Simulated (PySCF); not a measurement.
C4Si6H16 zinc-blende nanodot `[SiH2]1C2[SiH2]C3[SiH2]C1[SiH2]C([SiH2]2)[SiH2]3` (charge 0, multiplicity 1), ωB97X-D3(BJ)/def2-SVP // PBE-D3(BJ)/def2-SVP in PySCF. The run hit its time limit unfinished.

```python
import json, numpy as np
from pyscf import gto, dft
from fastk import lowrank_exchange
atoms = """
Si    -2.208091    -0.000736     0.001446
C     -1.085261    -1.085105    -1.084443
Si     0.000369    -2.208114     0.000021
C      1.085672    -1.084769     1.084395
Si     0.001400     0.000248     2.208130
C     -1.084587     1.084740     1.085516
Si    -0.000695     2.208130    -0.000245
C      1.084230     1.085180    -1.085443
Si    -0.001186     0.000153    -2.208112
Si     2.208118     0.000322    -0.001211
H     -3.093842     0.863271    -0.862173
H     -3.091190    -0.865846     0.866699
H     -1.728026    -1.727774    -1.726650
H      0.864594    -3.092475    -0.864815
H     -0.863688    -3.092631     0.864871
H      1.728702    -1.727181     1.726588
H      0.866552     0.865187     3.091499
H     -0.862213    -0.864019     3.093645
H     -1.726940     1.727145     1.728397
H      0.863689     3.093345     0.863549
H     -0.866039     3.091798    -0.864686
H      1.726305     1.727870    -1.728317
H      0.862909    -0.864072    -3.093194
H     -0.866315     0.864674    -3.091901
H      3.093067     0.864764     0.862807
H      3.092067    -0.864107    -0.866275
"""
def scf(charge, spin, dm0=None):
    mol = gto.M(atom=atoms, basis='def2-svp', ecp={}, charge=charge, spin=spin, verbose=4, max_memory=15120)
    mf = dft.KS(mol, xc='wb97x-d3bj').density_fit(auxbasis="def2-universal-jkfit")
    mf.grids.level = 3
    mf.conv_tol = 1e-8
    mf.max_cycle = 60
    mf.kernel(dm0)
    if not mf.converged:
        mf = mf.newton().run(mf.mo_coeff, mf.mo_occ).undo_soscf()
    return mf
mf = scf(0, 0)
lowrank_exchange(mf)  # same exchange matrices as the stock routine, built faster for response steps
e, occ = np.ravel(mf.mo_energy), np.ravel(mf.mo_occ)
ev = 27.211386245988
occupied, empty = np.sort(e[occ > 0]) * ev, np.sort(e[occ == 0]) * ev
print("highest occupied levels (eV):", np.round(occupied[-6:], 3))
print("lowest empty levels (eV):", np.round(empty[:6], 3))
res = dict(converged=bool(mf.converged), energy=mf.e_tot, dispersion=float(mf.get_dispersion()) if mf.do_disp() else 0.0, nlc=bool(mf.do_nlc()), nao=mf.mol.nao, cycles=mf.cycles,
           occupied=occupied[-8:].tolist(), empty=empty[:8].tolist(), dipole=mf.dip_moment().tolist(), s2=float(mf.spin_square()[0]),
           mulliken=mf.mulliken_pop(verbose=3)[1].tolist(), meta_lowdin=mf.mulliken_meta(verbose=3)[1].tolist())
mf.grids = dft.gen_grid.Grids(mf.mol).set(level=1).build()  # coarser grid for the response steps
res["stable_to_uks"] = bool(mf.stability(internal=False, external=True, return_status=True)[3])
for singlet, n in ((True, 6), (False, 3)):
    td = mf.TDA(); td.singlet = singlet; td.nstates = n; td.conv_tol = 1e-4; td.kernel(); td.analyze(verbose=3)
    res["singlets" if singlet else "triplets"] = dict(e=(td.e * ev).tolist(), converged=np.ravel(td.converged).tolist(), f=td.oscillator_strength().tolist() if singlet else None)
dm = mf.make_rdm1()
res["vertical"] = []
for charge, spin in [(1, 1), (-1, 1)]:
    ion = scf(charge, spin, np.array([dm / 2, dm / 2]) if dm.ndim == 2 else dm.sum(0))
    res["vertical"].append(dict(charge=charge, spin=spin, energy=ion.e_tot, converged=bool(ion.converged), s2=float(ion.spin_square()[0]), homo=float(np.ravel(ion.mo_energy)[np.ravel(ion.mo_occ) > 0].max() * ev)))
json.dump(res, open("result.json", "w"))
```

The last lines of the output, from the SCF of the anion (charge −1, doublet) at the neutral's geometry, not yet converged. Its highest occupied level lies above zero: the extra electron is not bound at this level, but the small basis lacks diffuse functions and places anion levels too high, so this alone doesn't show whether the molecule can bind an electron.

```
  beta  nocc = 62  HOMO = -0.241136987179665  LUMO = 0.214970532981643
  HOMO = 0.0620663961199  LUMO = 0.214970532982  gap/eV = 4.16073
cycle= 12 E= -1898.67654827178  delta_E= -2.97e-07  |g|= 0.000108  |ddm|= 0.011
  alpha nocc = 63  HOMO = 0.0620636682973355  LUMO = 0.216946175027088
  beta  nocc = 62  HOMO = -0.241132150911924  LUMO = 0.214972423772747
  HOMO = 0.0620636682973  LUMO = 0.214972423773  gap/eV = 4.16086
cycle= 13 E= -1898.67654863728  delta_E= -3.65e-07  |g|= 9.22e-05  |ddm|= 0.0157
  alpha nocc = 63  HOMO = 0.0620629915936899  LUMO = 0.216946013916768
  beta  nocc = 62  HOMO = -0.241133303044303  LUMO = 0.214973453368447
  HOMO = 0.0620629915937  LUMO = 0.214973453368  gap/eV = 4.16091
cycle= 14 E= -1898.6765488147  delta_E= -1.77e-07  |g|= 8.09e-05  |ddm|= 0.00837
  alpha nocc = 63  HOMO = 0.0620635366885884  LUMO = 0.216946780183331
  beta  nocc = 62  HOMO = -0.241130427706547  LUMO = 0.214975951240372
  HOMO = 0.0620635366886  LUMO = 0.21497595124  gap/eV = 4.16096
cycle= 15 E= -1898.67654902232  delta_E= -2.08e-07  |g|= 7.65e-05  |ddm|= 0.0102
  alpha nocc = 63  HOMO = 0.0620629046651735  LUMO = 0.216945705655871
  beta  nocc = 62  HOMO = -0.24113253022313  LUMO = 0.214975892871043
  HOMO = 0.0620629046652  LUMO = 0.214975892871  gap/eV = 4.16097
cycle= 16 E= -1898.67654913147  delta_E= -1.09e-07  |g|= 7.57e-05  |ddm|= 0.00491
  alpha nocc = 63  HOMO = 0.0620633249576015  LUMO = 0.216945969552269
  beta  nocc = 62  HOMO = -0.241132019012465  LUMO = 0.214976997499482
  HOMO = 0.0620633249576  LUMO = 0.214976997499  gap/eV = 4.16099
cycle= 17 E= -1898.6765492073  delta_E= -7.58e-08  |g|= 7.55e-05  |ddm|= 0.00337
  alpha nocc = 63  HOMO = 0.0620634108174953  LUMO = 0.216945795163693
  beta  nocc = 62  HOMO = -0.241132445327708  LUMO = 0.214977172332472
  HOMO = 0.0620634108175  LUMO = 0.214977172332  gap/eV = 4.16100
cycle= 18 E= -1898.67654924217  delta_E= -3.49e-08  |g|= 7.55e-05  |ddm|= 0.00153
  alpha nocc = 63  HOMO = 0.0620634856293512  LUMO = 0.216945858057208
  beta  nocc = 62  HOMO = -0.241132519875644  LUMO = 0.214976640866273
  HOMO = 0.0620634856294  LUMO = 0.214976640866  gap/eV = 4.16098
cycle= 19 E= -1898.67654918143  delta_E= 6.07e-08  |g|= 7.53e-05  |ddm|= 0.0027
  alpha nocc = 63  HOMO = 0.0620624608624381  LUMO = 0.216946216499737
  beta  nocc = 62  HOMO = -0.241131399152178  LUMO = 0.214975459521288
  HOMO = 0.0620624608624  LUMO = 0.214975459521  gap/eV = 4.16097
```
